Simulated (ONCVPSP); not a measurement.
# An odd input for ONCVPSP 4.0.1 (Ti (Z = 22))

Command:

```bash
oncvpspr.x < Ti.dat > Ti.out
```

Input:

```
# ATOM AND REFERENCE CONFIGURATION
# atsym  z   nc   nv     iexc    psfile
  Ti 22.00    5    3        4      upf
#
#   n    l    f
    1    0    2.00
    2    0    2.00
    2    1    6.00
    3    0    2.00
    3    1    6.00
    3    2    2.00
    4    0    1.00
    4    1   15.00
#
# PSEUDOPOTENTIAL AND OPTIMIZATION
# lmax
    2
#
#   l,   rc,      ep,       ncon, nbas, qcut
    0    3.10    0.00    5   10    2.20
    1    2.60    0.00    4    8    3.70
    2    1.20    0.00    5    9    7.40
#
# LOCAL POTENTIAL
# lloc, lpopt,  rc(5),   dvloc0
    4    5    1.20    1.00
#
# VANDERBILT-KLEINMAN-BYLANDER PROJECTORs
# l, nproj, debl
    0    1    1.60
    1    2    3.30
    2    2    2.40
#
# MODEL CORE CHARGE
# icmod, fcfact, rcfact
    2    0.65    1.15
#
# LOG DERIVATIVE ANALYSIS
# epsh1, epsh2, depsh
   -2.00    5.00    0.02
#
# OUTPUT GRID
# rlmax, drl
    6.00    0.01
#
# TEST CONFIGURATIONS
# ncnf
    4
# nvcnf
#   n    l    f
    3
    3    2    2.00
    4    0    2.00
    4    1    0.00
#
    3
    3    2    2.00
    4    0    1.00
    4    1    0.00
#
    3
    3    2    2.00
    4    0    0.00
    4    1    0.00
#
    3
    3    2    1.00
    4    0    0.00
    4    1    0.00
#
```

This is an input that runs to its end, with one change: occupation of the last valence shell set to 15.00. The unchanged file is no sound one. Note: ghosts flagged at negative energy: s at -75.2 eV; GHOST(+) flagged for p3/2 at 79.7 eV, p1/2 at 80.3 eV. A true bound ghost makes a file unfit for plane-wave use.

Question: How does the run end?

Answer: The program refuses the input: "test_data: reference configuration is negative ion".

```
ONCVPSP  (Optimized Norm-Conservinng Vanderbilt PSeudopotential)
relativistic version 4.0.1

test_data: reference configuration is negative ion
ERROR: test_data found   1 ERROR; stopping
```
